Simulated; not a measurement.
Results of a calculation; reference values are marked as such.
Species: Mt I. Configuration: [Rn] 5f14 6d7 7s2 (a chosen configuration; the ground configuration is not known).

Level of theory: scalar-relativistic Kohn-Sham, RPBE, spin-polarised, spherical densities, point nucleus; open shells are filled with parallel spins first (spin-orbit coupling, left out, can overturn this in heavy ions) (a radial shooting solver on a logarithmic mesh with Libxc functionals).

Energy parts (hartree):
part                        energy
total                  -43703.6089
kinetic                 57373.7120
electron-nucleus      -116108.4469
Hartree                 15681.7270
exchange-correlation     -650.6010

Orbitals (lengths in bohr, moments of r in powers of bohr; <r^-3> diverges for s and p1/2; r(90%) holds 90 % of the orbital's charge):
orbital  occ.  eigenvalue (hartree)      <r>  r(90%)   <1/r>  <r^-3>
1s down     1             -6601.853  0.01025  0.0195   178.3       -
1s up       1             -6601.852  0.01025  0.0195   178.3       -
2s up       1             -1326.218  0.04311  0.0681   41.93       -
2s down     1             -1326.215  0.04311  0.0681   41.93       -
2p up       3             -1008.666  0.04307  0.0709   30.22  102100
2p down     3             -1008.663  0.04307  0.0709   30.22  102100
3s up       1             -352.3291   0.1124   0.166   14.97       -
3s down     1             -352.3280   0.1124   0.166   14.97       -
3p up       3             -267.4310   0.1216   0.182   11.81   26560
3p down     3             -267.4298   0.1216   0.182   11.81   26560
3d up       5             -214.2592   0.1120   0.173   10.68    2419
3d down     5             -214.2571   0.1120   0.173   10.68    2419
4s up       1             -98.86774   0.2401   0.343   6.535       -
4s down     1             -98.86525   0.2401   0.343   6.535       -
4p up       3             -71.43924   0.2683   0.386   5.345    7613
4p down     3             -71.43707   0.2683   0.386   5.345    7612
4d up       5             -51.18736   0.2770   0.408   4.792   651.2
4d down     5             -51.18473   0.2770   0.408   4.792   651.2
4f up       7             -31.95074   0.2640   0.402   4.439   152.5
4f down     7             -31.94822   0.2640   0.402   4.439   152.5
5s up       1             -24.76430   0.4770   0.671   3.074       -
5s down     1             -24.75814   0.4770   0.671   3.074       -
5p up       3             -15.75018   0.5510   0.780   2.521    2119
5p down     3             -15.74504   0.5510   0.780   2.521    2119
5d up       5              -8.48884   0.6252   0.902   2.144   158.0
5d down     5              -8.48411   0.6251   0.901   2.144   158.0
6s up       1              -4.16156   0.9968    1.41   1.363       -
6s down     1              -4.13796   0.9933    1.40   1.369       -
6p up       3              -1.87390    1.263    1.81   1.035   383.4
5f up       7              -1.83301   0.7769    1.18   1.677   25.19
6p down     3              -1.82583    1.256    1.80   1.043   390.7
5f down     7              -1.82210   0.7740    1.18   1.681   25.32
7s up       1              -0.31825    2.641    3.88  0.4811       -
7s down     1              -0.27138    2.736    4.06  0.4640       -
6d up       5              -0.23861    1.967    3.03  0.6594   13.88
6d down     2              -0.17776    2.025    3.18  0.6486   13.57

The highest occupied level is 6d down at -4.837 eV. The density falls to 0.001 e/bohr^3 at r = 4.53 bohr.

Run time: the calculation behind this needed 0.34 s of wall time on one thread (processor not recorded).
